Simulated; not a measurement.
Relaxation of Tb(CH2SiH3)3 (C3H15Si3Tb) with UKS r2SCAN-D4/def2-SVP.

```sh
$ dft run in.yaml --threads 4 --pin off --events-out ev --progress --plain --max-ram 6963MiB
```

```yaml
crystal:
  periodic: [false, false, false]
  atoms:
    - {symbol: Tb, position_ang: [-0.024240, -0.045030, 0.219970]}
    - {symbol: C, position_ang: [2.474290, -0.119330, 0.460780]}
    - {symbol: Si, position_ang: [3.192440, 0.386770, -1.199320]}
    - {symbol: H, position_ang: [2.837000, 0.572890, 1.238480]}
    - {symbol: H, position_ang: [2.854660, -1.118390, 0.726300]}
    - {symbol: H, position_ang: [2.675760, -0.528850, -2.257580]}
    - {symbol: H, position_ang: [2.749470, 1.768520, -1.526560]}
    - {symbol: H, position_ang: [4.656640, 0.389220, -1.342080]}
    - {symbol: C, position_ang: [-1.248490, 2.124190, -0.016930]}
    - {symbol: Si, position_ang: [-1.563680, 2.584440, 1.777400]}
    - {symbol: H, position_ang: [-0.667760, 2.924070, -0.501020]}
    - {symbol: H, position_ang: [-2.207960, 2.062740, -0.552690]}
    - {symbol: H, position_ang: [-2.350330, 1.493300, 2.431330]}
    - {symbol: H, position_ang: [-0.254430, 2.675250, 2.496390]}
    - {symbol: H, position_ang: [-2.281870, 3.833510, 2.072790]}
    - {symbol: C, position_ang: [-1.247750, -2.217940, 0.492270]}
    - {symbol: Si, position_ang: [-1.617960, -2.824650, -1.246160]}
    - {symbol: H, position_ang: [-0.659670, -2.981170, 1.026610]}
    - {symbol: H, position_ang: [-2.191850, -2.098360, 1.047500]}
    - {symbol: H, position_ang: [-2.444490, -1.803070, -1.950370]}
    - {symbol: H, position_ang: [-0.344550, -2.977640, -2.004360]}
    - {symbol: H, position_ang: [-2.335250, -4.100490, -1.392750]}
basis:
  gaussian: {orbitals: def2-SVP}
magnetization: {spin_polarized: true, initial_magnetization: 6}
hamiltonian: {xc: r2scan, dispersion: d4}
scf: {lower_state_search: "off"}
output: {orbitals: {seedname: orbitals}}
relax: {f_tol: 0.03, max_steps: 70}
```

Run time 46 min (4 threads of Arm Neoverse V1 on a shared host), peak host memory 1.5 GiB.

Positions (Å) and forces (eV/Å) at steps 1, 2, 3, 4, 5, 6, 7, 8, 9, 10, 11, 12, 13 of 24:

```xyz
22
step=1 energy=-49378.7119 eV
Tb   -0.024   -0.045    0.220    0.135   -0.227    0.072
C     2.474   -0.119    0.461   -0.978    0.187   -0.527
Si    3.192    0.387   -1.199   -0.384   -0.144    0.662
H     2.837    0.573    1.238   -0.010    0.193    0.116
H     2.855   -1.118    0.726   -0.066   -0.251    0.040
H     2.676   -0.529   -2.258   -0.163   -0.091   -0.219
H     2.749    1.769   -1.527   -0.162    0.228   -0.149
H     4.657    0.389   -1.342    0.545   -0.036   -0.024
C    -1.248    2.124   -0.017    0.440   -0.798    0.655
Si   -1.564    2.584    1.777    0.144   -0.244   -0.717
H    -0.668    2.924   -0.501    0.248    0.102   -0.068
H    -2.208    2.063   -0.553   -0.213   -0.158   -0.074
H    -2.350    1.493    2.431   -0.015   -0.203    0.130
H    -0.254    2.675    2.496    0.171   -0.092    0.128
H    -2.282    3.834    2.073   -0.254    0.465    0.100
C    -1.248   -2.218    0.492    0.493    0.863   -0.560
Si   -1.618   -2.825   -1.246    0.132    0.359    0.685
H    -0.660   -2.981    1.027    0.221   -0.067    0.080
H    -2.192   -2.098    1.048   -0.198    0.123    0.058
H    -2.444   -1.803   -1.950   -0.061    0.208   -0.186
H    -0.345   -2.978   -2.004    0.235    0.063   -0.177
H    -2.335   -4.100   -1.393   -0.259   -0.479   -0.025
22
step=2 energy=-49379.0142 eV
Tb    0.008   -0.096    0.227   -0.381    0.618   -0.241
C     2.299   -0.100    0.437    0.821   -0.016   -0.135
Si    3.122    0.385   -1.178   -0.251   -0.022    0.164
H     2.674    0.590    1.220   -0.064    0.078    0.061
H     2.659   -1.110    0.717    0.005   -0.097    0.019
H     2.611   -0.518   -2.265   -0.050   -0.041   -0.071
H     2.686    1.769   -1.551   -0.018    0.060   -0.035
H     4.612    0.365   -1.292    0.084   -0.044    0.098
C    -1.157    1.963    0.017   -0.203    0.280    0.311
Si   -1.538    2.539    1.761    0.200   -0.349   -0.273
H    -0.570    2.758   -0.484    0.132   -0.034   -0.040
H    -2.115    1.890   -0.534   -0.041   -0.119   -0.042
H    -2.316    1.450    2.446   -0.047   -0.020    0.082
H    -0.235    2.623    2.508    0.042    0.023    0.086
H    -2.266    3.816    2.024   -0.051    0.102   -0.076
C    -1.166   -2.062    0.463   -0.339   -0.691   -0.138
Si   -1.586   -2.762   -1.225    0.093    0.236    0.163
H    -0.571   -2.819    1.011    0.093   -0.045    0.037
H    -2.116   -1.947    1.022   -0.046    0.115    0.034
H    -2.408   -1.752   -1.972   -0.025    0.038   -0.050
H    -0.317   -2.919   -2.011    0.084    0.007   -0.060
H    -2.311   -4.064   -1.340   -0.036   -0.078    0.105
22
step=3 energy=-49379.0765 eV
Tb   -0.006   -0.055    0.165    0.029   -0.124   -0.164
C     2.324   -0.118    0.441    0.183    0.102   -0.066
Si    3.106    0.369   -1.185   -0.041   -0.073    0.237
H     2.659    0.596    1.223   -0.008   -0.004   -0.028
H     2.689   -1.124    0.738   -0.059    0.025   -0.018
H     2.582   -0.531   -2.273   -0.021   -0.013   -0.026
H     2.668    1.756   -1.563   -0.009    0.027   -0.007
H     4.601    0.334   -1.271    0.016    0.000   -0.038
C    -1.185    1.984    0.013   -0.063    0.116    0.232
Si   -1.535    2.516    1.769    0.023   -0.060   -0.188
H    -0.574    2.756   -0.497   -0.004   -0.002    0.027
H    -2.140    1.885   -0.544    0.012   -0.016    0.028
H    -2.318    1.436    2.470   -0.007    0.003   -0.016
H    -0.235    2.604    2.528    0.014   -0.002   -0.019
H    -2.263    3.803    2.008   -0.011    0.030    0.007
C    -1.160   -2.071    0.467   -0.122   -0.110   -0.080
Si   -1.567   -2.740   -1.230    0.038    0.039    0.228
H    -0.568   -2.827    1.025    0.011    0.049   -0.025
H    -2.106   -1.911    1.025    0.016    0.007   -0.021
H    -2.387   -1.727   -1.982   -0.012    0.022   -0.013
H    -0.293   -2.890   -2.018    0.022    0.000   -0.023
H    -2.293   -4.048   -1.311   -0.006   -0.013   -0.027
22
step=4 energy=-49379.1079 eV
Tb    0.005   -0.079    0.052    0.069   -0.069   -0.203
C     2.342   -0.091    0.446   -0.118    0.060    0.034
Si    3.122    0.379   -1.177    0.042    0.000    0.178
H     2.662    0.632    1.227   -0.035   -0.057   -0.058
H     2.686   -1.100    0.756   -0.022    0.040   -0.003
H     2.586   -0.520   -2.263   -0.035   -0.019   -0.015
H     2.686    1.766   -1.561    0.006    0.003   -0.010
H     4.619    0.335   -1.268   -0.014   -0.002   -0.065
C    -1.181    1.973    0.027    0.052   -0.078    0.102
Si   -1.527    2.503    1.774    0.038   -0.059    0.031
H    -0.572    2.744   -0.487   -0.025   -0.009    0.009
H    -2.135    1.858   -0.528    0.014    0.010    0.004
H    -2.316    1.427    2.476   -0.002    0.041   -0.023
H    -0.225    2.593    2.530   -0.034    0.020   -0.023
H    -2.253    3.796    2.002    0.001    0.003   -0.004
C    -1.186   -2.076    0.465    0.037    0.098    0.011
Si   -1.584   -2.746   -1.225   -0.049   -0.050    0.176
H    -0.583   -2.815    1.032   -0.029    0.038   -0.019
H    -2.129   -1.898    1.024    0.070   -0.006   -0.034
H    -2.402   -1.733   -1.981   -0.001    0.013   -0.013
H    -0.308   -2.892   -2.014    0.024    0.015   -0.009
H    -2.308   -4.057   -1.304    0.013    0.009   -0.065
22
step=5 energy=-49379.1673 eV
Tb    0.020   -0.105   -0.143    0.054    0.018   -0.106
C     2.330   -0.075    0.452   -0.255    0.047    0.065
Si    3.125    0.382   -1.158    0.150    0.075    0.079
H     2.632    0.655    1.233   -0.085   -0.082   -0.057
H     2.663   -1.084    0.775   -0.041    0.052    0.004
H     2.575   -0.514   -2.246   -0.076   -0.022   -0.004
H     2.696    1.770   -1.556    0.008   -0.022   -0.002
H     4.622    0.325   -1.269   -0.059   -0.016   -0.057
C    -1.170    1.950    0.048    0.180   -0.306   -0.075
Si   -1.517    2.486    1.784    0.054   -0.072    0.257
H    -0.566    2.725   -0.469   -0.027   -0.009   -0.015
H    -2.125    1.830   -0.506    0.011    0.022   -0.020
H    -2.321    1.423    2.487    0.009    0.069   -0.019
H    -0.216    2.589    2.539   -0.074    0.030   -0.017
H    -2.241    3.787    1.994    0.018   -0.032   -0.044
C    -1.185   -2.061    0.463    0.081    0.201    0.045
Si   -1.591   -2.748   -1.209   -0.113   -0.138    0.073
H    -0.578   -2.789    1.039   -0.025    0.075   -0.014
H    -2.122   -1.863    1.025    0.112    0.016   -0.027
H    -2.405   -1.735   -1.975    0.013    0.016   -0.003
H    -0.314   -2.886   -2.005    0.030    0.036   -0.002
H    -2.311   -4.062   -1.301    0.036    0.042   -0.061
22
step=6 energy=-49379.2296 eV
Tb    0.041   -0.133   -0.336   -0.023    0.138    0.207
C     2.294   -0.057    0.456   -0.193    0.026   -0.011
Si    3.124    0.389   -1.137    0.140    0.102    0.032
H     2.570    0.676    1.241   -0.142   -0.073   -0.039
H     2.618   -1.064    0.793   -0.069    0.052   -0.001
H     2.542   -0.500   -2.223   -0.093   -0.017   -0.002
H     2.707    1.777   -1.550    0.026   -0.033    0.009
H     4.618    0.306   -1.273   -0.091   -0.031   -0.039
C    -1.145    1.900    0.064    0.248   -0.411   -0.244
Si   -1.495    2.449    1.797    0.026   -0.037    0.269
H    -0.552    2.683   -0.454   -0.018   -0.005   -0.009
H    -2.103    1.791   -0.488    0.009    0.017   -0.007
H    -2.326    1.415    2.506    0.038    0.049   -0.010
H    -0.205    2.585    2.560   -0.070   -0.003   -0.010
H    -2.222    3.759    1.965    0.037   -0.066   -0.071
C    -1.173   -2.023    0.458    0.064    0.130   -0.031
Si   -1.598   -2.746   -1.191   -0.111   -0.106    0.015
H    -0.560   -2.737    1.046    0.000    0.106   -0.013
H    -2.100   -1.805    1.027    0.134    0.068   -0.021
H    -2.406   -1.734   -1.969    0.009   -0.001    0.006
H    -0.319   -2.868   -1.994    0.028    0.038    0.002
H    -2.309   -4.065   -1.299    0.050    0.055   -0.035
22
step=7 energy=-49379.2929 eV
Tb    0.071   -0.170   -0.527   -0.024    0.170    0.575
C     2.231   -0.013    0.484   -0.044    0.034   -0.116
Si    3.099    0.417   -1.092    0.092    0.131    0.033
H     2.446    0.728    1.279   -0.166   -0.088   -0.078
H     2.541   -1.016    0.845   -0.084    0.051   -0.015
H     2.400   -0.424   -2.167   -0.071    0.016    0.009
H     2.752    1.827   -1.501    0.062   -0.083    0.033
H     4.580    0.223   -1.303   -0.197   -0.047   -0.011
C    -1.094    1.821    0.042    0.211   -0.363   -0.358
Si   -1.434    2.362    1.788   -0.051    0.082    0.077
H    -0.521    2.626   -0.471   -0.009   -0.022    0.034
H    -2.064    1.738   -0.499    0.020    0.004    0.041
H    -2.290    1.360    2.508    0.057   -0.004   -0.014
H    -0.159    2.528    2.561   -0.022   -0.045   -0.011
H    -2.160    3.682    1.901    0.057   -0.105   -0.027
C    -1.151   -1.970    0.451   -0.020    0.003   -0.124
Si   -1.614   -2.742   -1.166   -0.052    0.066    0.010
H    -0.526   -2.656    1.058    0.014    0.117   -0.033
H    -2.051   -1.698    1.041    0.160    0.069   -0.062
H    -2.437   -1.739   -1.946   -0.005   -0.043    0.031
H    -0.334   -2.809   -1.988    0.015    0.018    0.001
H    -2.286   -4.077   -1.300    0.058    0.039    0.007
22
step=8 energy=-49379.3714 eV
Tb    0.097   -0.187   -0.541   -0.011    0.060    0.301
C     2.209    0.025    0.523    0.044    0.087   -0.014
Si    3.071    0.447   -1.055    0.139    0.098   -0.013
H     2.372    0.775    1.324   -0.093   -0.132   -0.138
H     2.506   -0.977    0.899   -0.045    0.055   -0.009
H     2.240   -0.319   -2.117    0.012    0.066    0.049
H     2.822    1.887   -1.434    0.083   -0.159    0.049
H     4.520    0.109   -1.350   -0.351    0.003    0.024
C    -1.068    1.781   -0.014    0.074   -0.139   -0.204
Si   -1.387    2.294    1.749   -0.062    0.091   -0.025
H    -0.503    2.598   -0.517   -0.006   -0.035    0.045
H    -2.047    1.714   -0.541    0.049   -0.013    0.056
H    -2.232    1.288    2.473    0.027   -0.023   -0.030
H    -0.112    2.448    2.523    0.017   -0.031   -0.027
H    -2.110    3.612    1.870    0.037   -0.070    0.013
C    -1.144   -1.948    0.450   -0.092   -0.013   -0.014
Si   -1.625   -2.728   -1.156   -0.045    0.133    0.029
H    -0.504   -2.612    1.066   -0.017    0.066   -0.040
H    -2.020   -1.631    1.055    0.173   -0.013   -0.109
H    -2.495   -1.749   -1.916    0.006   -0.075    0.048
H    -0.350   -2.738   -1.994    0.002    0.023   -0.006
H    -2.241   -4.088   -1.297    0.059    0.023    0.015
22
step=9 energy=-49379.4330 eV
Tb    0.115   -0.205   -0.529   -0.020    0.018    0.048
C     2.191    0.056    0.562    0.085    0.047    0.054
Si    3.039    0.473   -1.015    0.248    0.024   -0.170
H     2.322    0.806    1.364   -0.040   -0.083   -0.106
H     2.474   -0.946    0.945   -0.002    0.030    0.004
H     2.100   -0.191   -2.078    0.073    0.097    0.088
H     2.927    1.937   -1.357    0.055   -0.194    0.049
H     4.418   -0.032   -1.400   -0.364    0.085    0.087
C    -1.044    1.754   -0.071   -0.067    0.089   -0.037
Si   -1.354    2.251    1.701    0.012   -0.029   -0.034
H    -0.484    2.579   -0.564    0.003   -0.033    0.000
H    -2.029    1.689   -0.584    0.033   -0.012    0.007
H    -2.180    1.219    2.411    0.002   -0.006   -0.011
H    -0.067    2.380    2.459    0.007    0.002   -0.009
H    -2.076    3.560    1.863    0.007   -0.014    0.002
C    -1.139   -1.936    0.458   -0.098   -0.022    0.077
Si   -1.630   -2.701   -1.144   -0.128    0.002    0.006
H    -0.485   -2.589    1.069   -0.019    0.007   -0.027
H    -1.997   -1.601    1.075    0.103   -0.037   -0.081
H    -2.586   -1.777   -1.865    0.048   -0.089    0.062
H    -0.370   -2.623   -2.013   -0.016    0.062   -0.005
H    -2.146   -4.104   -1.289    0.078    0.059   -0.005
22
step=10 energy=-49379.4773 eV
Tb    0.111   -0.213   -0.507    0.091   -0.043   -0.141
C     2.190    0.064    0.572    0.053   -0.036    0.100
Si    3.054    0.477   -0.992    0.022    0.041   -0.249
H     2.286    0.820    1.370    0.015   -0.019   -0.030
H     2.469   -0.932    0.970    0.013    0.019    0.021
H     2.037   -0.065   -2.063    0.148    0.053    0.074
H     3.060    1.952   -1.294    0.060   -0.180    0.047
H     4.366   -0.144   -1.416   -0.277    0.092    0.089
C    -1.049    1.752   -0.118   -0.074    0.102    0.048
Si   -1.338    2.221    1.665   -0.021    0.035   -0.048
H    -0.481    2.573   -0.608    0.000   -0.017   -0.003
H    -2.035    1.691   -0.626    0.021   -0.005    0.002
H    -2.154    1.177    2.369    0.011   -0.011   -0.009
H    -0.042    2.346    2.411    0.007   -0.016   -0.014
H    -2.059    3.524    1.853   -0.011    0.012    0.018
C    -1.149   -1.939    0.479   -0.069   -0.062    0.096
Si   -1.650   -2.689   -1.121   -0.106    0.032   -0.129
H    -0.475   -2.586    1.073   -0.011   -0.015    0.002
H    -1.995   -1.614    1.111    0.020   -0.034   -0.020
H    -2.708   -1.835   -1.785    0.067   -0.158    0.097
H    -0.428   -2.437   -2.037   -0.078    0.009    0.055
H    -2.012   -4.144   -1.306    0.119    0.203   -0.006
22
step=11 energy=-49379.5148 eV
Tb    0.118   -0.225   -0.522   -0.094    0.025    0.080
C     2.184    0.056    0.590   -0.023   -0.090   -0.051
Si    3.029    0.466   -0.984    0.285    0.095   -0.110
H     2.271    0.822    1.377   -0.002    0.026   -0.035
H     2.477   -0.930    1.002    0.001    0.019   -0.016
H     2.013   -0.011   -2.082    0.052    0.075    0.138
H     3.157    1.942   -1.242   -0.048   -0.169   -0.006
H     4.289   -0.227   -1.417   -0.097    0.024    0.035
C    -1.050    1.745   -0.150   -0.038    0.067    0.036
Si   -1.335    2.211    1.634    0.028   -0.059   -0.010
H    -0.476    2.559   -0.642    0.001    0.007   -0.020
H    -2.035    1.684   -0.659    0.005   -0.005   -0.023
H    -2.131    1.151    2.335   -0.025    0.013   -0.007
H    -0.032    2.318    2.369    0.004    0.030   -0.008
H    -2.059    3.510    1.847   -0.002    0.003   -0.001
C    -1.156   -1.930    0.509   -0.004   -0.075   -0.024
Si   -1.654   -2.645   -1.106   -0.230   -0.212   -0.129
H    -0.465   -2.581    1.080   -0.005    0.000   -0.013
H    -1.999   -1.635    1.156    0.009    0.008   -0.023
H    -2.839   -1.904   -1.695    0.244   -0.168    0.088
H    -0.474   -2.243   -2.049   -0.165    0.046    0.085
H    -1.833   -4.132   -1.352    0.103    0.340    0.015
22
step=12 energy=-49379.5612 eV
Tb    0.107   -0.209   -0.459   -0.041   -0.003    0.033
C     2.209    0.032    0.606   -0.003   -0.016   -0.003
Si    3.040    0.429   -0.982    0.104    0.022   -0.004
H     2.336    0.794    1.393   -0.012    0.018   -0.036
H     2.497   -0.957    1.012    0.005   -0.003   -0.016
H     1.968    0.013   -2.042    0.028    0.012    0.014
H     3.214    1.893   -1.246   -0.014   -0.068    0.007
H     4.252   -0.318   -1.445   -0.043    0.003    0.002
C    -1.075    1.772   -0.157   -0.007    0.030   -0.016
Si   -1.356    2.251    1.620   -0.002   -0.010    0.006
H    -0.514    2.584   -0.669    0.013   -0.008    0.002
H    -2.054    1.679   -0.672   -0.006   -0.008    0.008
H    -2.139    1.185    2.328   -0.011    0.007    0.009
H    -0.046    2.377    2.341   -0.003    0.015    0.004
H    -2.091    3.543    1.838   -0.005    0.008   -0.001
C    -1.154   -1.963    0.525   -0.003   -0.015   -0.001
Si   -1.648   -2.629   -1.111   -0.082   -0.070   -0.017
H    -0.447   -2.622    1.066   -0.001   -0.004   -0.012
H    -1.996   -1.710    1.191    0.000    0.007   -0.027
H    -2.899   -1.991   -1.648    0.091   -0.074    0.044
H    -0.543   -2.055   -2.054   -0.060    0.024    0.013
H    -1.657   -4.098   -1.434    0.052    0.134   -0.009
22
step=13 energy=-49379.5858 eV
Tb    0.090   -0.191   -0.427   -0.030   -0.012   -0.013
C     2.209    0.030    0.609    0.031   -0.007    0.024
Si    3.037    0.374   -0.992    0.048    0.006   -0.013
H     2.342    0.823    1.364   -0.002   -0.008   -0.026
H     2.497   -0.945    1.048   -0.008    0.016   -0.009
H     1.942   -0.015   -2.037    0.005    0.001    0.013
H     3.259    1.824   -1.281    0.002   -0.024    0.002
H     4.214   -0.425   -1.456   -0.030   -0.005    0.008
C    -1.094    1.793   -0.133   -0.005    0.008    0.016
Si   -1.368    2.293    1.640   -0.017    0.005   -0.023
H    -0.532    2.595   -0.658   -0.015   -0.010    0.002
H    -2.077    1.689   -0.640    0.024    0.011    0.008
H    -2.150    1.236    2.362   -0.005    0.004    0.009
H    -0.055    2.428    2.355   -0.001    0.012    0.004
H    -2.103    3.588    1.845    0.002    0.000    0.005
C    -1.151   -1.981    0.519   -0.013   -0.034    0.029
Si   -1.616   -2.629   -1.132   -0.021   -0.020   -0.026
H    -0.448   -2.641    1.063   -0.012    0.020   -0.013
H    -2.011   -1.748    1.171    0.023    0.001   -0.025
H    -2.925   -2.104   -1.638    0.026   -0.036    0.017
H    -0.588   -1.922   -2.075   -0.036    0.006    0.014
H    -1.472   -4.073   -1.506    0.035    0.067   -0.002
```

In the def2 sets Tb takes a core potential; there is no spin–orbit coupling. With an open 4f shell the SCF may have ended on a state above the lowest.
